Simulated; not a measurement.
`C[SiH2][SiH](C)F` + `FC/C=C/[SiH3]` → `C[SiH2]/C=C/[SiH3]` + `C[SiH](F)CF`  (redistribution)

Isolated molecules relaxed with PBE0-D4/def2-TZVP; ΔE leaves out vibrations. CBS: MP2 limit from def2 TZ/QZ plus the TZ coupled-cluster correction, frozen cores. Double bonds are as drawn, so ΔE can hold a change between cis and trans. Functionals use def2-TZVPP. B3LYP here is the variant with VWN-RPA as its local correlation; programs differ in this. One conformer a species, not always the lowest.

```tsv
level	ΔE (kcal/mol)
PBE0-D4	-0.5
r2SCAN	-1.8
B3LYP	-2.7
HF/def2-TZVPP	-3.8
MP2/def2-TZVPP	-4.5
CCSD/def2-TZVPP	-3.3
HF/def2-QZVPP	-3.9
MP2/CBS(def2)	-4.8
```

What does CCSD(T)/CBS give? (Estimate.)

The calculation gave: -3.6 kcal/mol. The listed levels differ from it by 3.1, 1.8, 0.9, -0.2, -0.9, 0.3, -0.3, -1.2 kcal/mol.

Largest T1 diagnostic among the species: 0.011.

CCSD(T)/CBS has its own doubt, a few kJ/mol and more with outer-core shells, so smaller differences from it don't rank the levels.

Wall-clock times of runs on species here (11 to 15 atoms): PBE0-D4/def2-TZVPP single point (4 runs), 1.9 to 2.9 s each; CCSD(T)/def2-TZVPP single point (4 runs), 2.4 to 6.1 min each. They ran on 4 threads of various AMD EPYC, Arm Neoverse and Intel Xeon processors. The hosts were shared, and the program was a development build.
